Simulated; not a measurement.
C9H16B, a doped cluster cut from the lattice of diamond (B on a surface site). Charge 0, multiplicity 2. Geometry PBE-D4/def2-SVP, basis def2-TZVP.

| run | HOMO (eV) | LUMO (eV) |
| --- | --- | --- |
| A | -8.93 | -1.84 |
| B | -5.47 | -4.48 |
| C | -6.42 | -3.84 |
| D | -5.58 | -4.56 |
| E | -5.94 | -4.20 |
| F | -6.88 | -3.62 |

Single mean-field runs in def2-TZVP are fitted with def2-universal-jkfit.

HOMO and LUMO are taken over both spins.

Q: The runs used BLYP, PBE, PBE0, r2SCAN, r2SCANh, ωB97M-V. Estimate which is which.

A: A ωB97M-V (range-separated); B BLYP (0 % exact exchange); C r2SCANh (10 % exact exchange); D PBE (0 % exact exchange); E r2SCAN (0 % exact exchange); F PBE0 (25 % exact exchange). Exact exchange lowers occupied and raises empty levels; among semilocal functionals meta-GGAs tend to open the gap a little, and such runs are hard to tell apart. The gap grows from 0.99 eV (BLYP) to 7.09 eV (ωB97M-V).

Time and hardware: 6 timed runs behind this (inputs of 26 atoms) took 4.9 to 14 s of wall time each (median 7.3 s), on one NVIDIA H100 GPU, with 2 threads of AMD EPYC 7R13. The hosts and some GPUs were shared with other jobs. The program was a development build.
